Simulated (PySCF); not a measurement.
Tetramethoxymethane, C5H12O4.
Atom-mapped SMILES: `[CH3:1][O:2][C:3]([O:4][CH3:5])([O:6][CH3:7])[O:8][CH3:9]`

The computed photoelectron lines, unassigned: C 1s: 292.04 (area 4), 295.95 (area 1) eV; O 1s: 538.49 eV.

Computed, not measured: PySCF 2.14.0, delta-SCF UKS SCAN, pcX-2 on the ionised atom, pcseg-1 elsewhere, spin-free X2C. Isolated species at its PBE0-D3(BJ)/def2-SVP geometry (one conformer only).

(1) Which carbon gives which C 1s line?

Answers

(1) 292.04 eV: C1/C5/C7/C9 (methoxy carbon); 295.95 eV: C3 (sp3 carbon bearing three or more oxygens). Lowest listed C 1s: C1/C5/C7/C9, bonded to O and 3 H. Highest, 3.91 eV above it: C3, bonded to 4 O.

Bonded neighbours of each site: C1/C5/C7/C9: O and 3 H; O2/O4/O6/O8: 2 C; C3: 4 O.

Task: Which photon energy gives electrons from C 1s of C1/C5/C7/C9 a kinetic energy of 150 eV, and what is their de Broglie wavelength?

Result: hν = 292.04 + 150 = 442.04 eV, recoil neglected; λ = 12.264 Å/√(E/eV) = 1.00 Å.

Atoms equivalent by their bonding share one computed value, that of the first of them.

Shape of the structure used: `[CH3:1][O:2][C:3]([O:4][CH3:5])([O:6][CH3:7])[O:8][CH3:9]`: C1–O2–C3–O4 -54°, O2–C3–O4–C5 175°, O2–C3–O6–C7 65°, O2–C3–O8–C9 53°.

Timing: the PySCF run behind this (21 atoms in its input) took 74 s of wall time on one thread (processor not recorded).
